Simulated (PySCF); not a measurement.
Trends in electronic spectra. Theory: TDDFT CAM-B3LYP/def2-SVPD, vertical, gas phase, core orbitals frozen in the response in PySCF 2.14.0, density-fitted response routines. Geometries: GFN2-xTB; one conformer of each isolated species. Triplets are in the Tamm–Dancoff approximation.

Question: Rank by computed lowest singlet excitation energy, lowest first.
A. `S(C)[SiH2]OCO[SiH3]`
B. `C1C(=CCCl)C=CC=1`
C. `C=C(C)[P@H](C)=S`
D. `CCO[SiH2]S[SiH2]O`
E. `C#C[P@@]1(=O)C[C@H]1[SiH3]`
F. `C1[C@H](C[P@H]1=S)C`
G. `CC[C@@H]1C[P@@H]1=S`
H. `CO[SiH2][Si@H](O)SC`

Answer: B (3.45 eV), H (4.77 eV), G (5.01 eV), C (5.18 eV), A (5.35 eV), E (5.50 eV), F (5.69 eV), D (6.28 eV).

```json
{"SMILES": "ClCC=C1C=CC=C1", "S1 (eV)": "3.45", "f (S1)": "0.008", "first f ≥ 0.01 (nm)": "239", "T1 (eV)": "2.30", "LUMO (eV)": "-1.17", "HOMO (eV)": "-7.85", "S1 mainly": "H→L (99%)"}
{"SMILES": "CO[SiH2][Si@H](O)SC", "S1 (eV)": "4.77", "f (S1)": "0.012", "first f ≥ 0.01 (nm)": "260", "T1 (eV)": "4.47", "LUMO (eV)": "0.12", "HOMO (eV)": "-7.88", "S1 mainly": "H→L (86%)"}
{"SMILES": "CC[C@@H]1C[P@@H]1=S", "S1 (eV)": "5.01", "f (S1)": "0.015", "first f ≥ 0.01 (nm)": "247", "T1 (eV)": "4.49", "LUMO (eV)": "0.92", "HOMO (eV)": "-7.63", "S1 mainly": "H→L (85%)"}
{"SMILES": "C=C(C)[P@H](C)=S", "S1 (eV)": "5.18", "f (S1)": "0.004", "first f ≥ 0.01 (nm)": "204", "T1 (eV)": "4.25", "LUMO (eV)": "0.41", "HOMO (eV)": "-7.75", "S1 mainly": "H→L (52%)"}
{"SMILES": "CS[SiH2]OCO[SiH3]", "S1 (eV)": "5.35", "f (S1)": "0.003", "first f ≥ 0.01 (nm)": "193", "T1 (eV)": "5.06", "LUMO (eV)": "0.53", "HOMO (eV)": "-8.25", "S1 mainly": "H→L (84%)"}
{"SMILES": "C#C[P@@]1(=O)C[C@H]1[SiH3]", "S1 (eV)": "5.50", "f (S1)": "0.003", "first f ≥ 0.01 (nm)": "210", "T1 (eV)": "4.82", "LUMO (eV)": "0.32", "HOMO (eV)": "-8.62", "S1 mainly": "H→L+1 (86%)"}
{"SMILES": "C[C@H]1C[P@@H](=S)C1", "S1 (eV)": "5.69", "f (S1)": "0.000", "first f ≥ 0.01 (nm)": "211", "T1 (eV)": "5.26", "LUMO (eV)": "0.98", "HOMO (eV)": "-7.84", "S1 mainly": "H→L+2 (81%)"}
{"SMILES": "CCO[SiH2]S[SiH2]O", "S1 (eV)": "6.28", "f (S1)": "0.014", "first f ≥ 0.01 (nm)": "197", "T1 (eV)": "6.05", "LUMO (eV)": "0.73", "HOMO (eV)": "-8.70", "S1 mainly": "H→L (48%)"}
```

H and L stand for HOMO and LUMO.

Mean S1 by what the SMILES shows (count): single bonds only 5.47 eV (3); a double or triple bond but no aromatic ring 4.97 eV (5).

Time and hardware: 8 timed runs behind this (TDDFT CAM-B3LYP/def2-SVPD; inputs of 14 to 17 atoms) took 37 s to 2.8 min of wall time each (median 90 s), on one thread of various Arm Neoverse and Intel Xeon processors (where recorded). Some hosts were shared with other jobs.
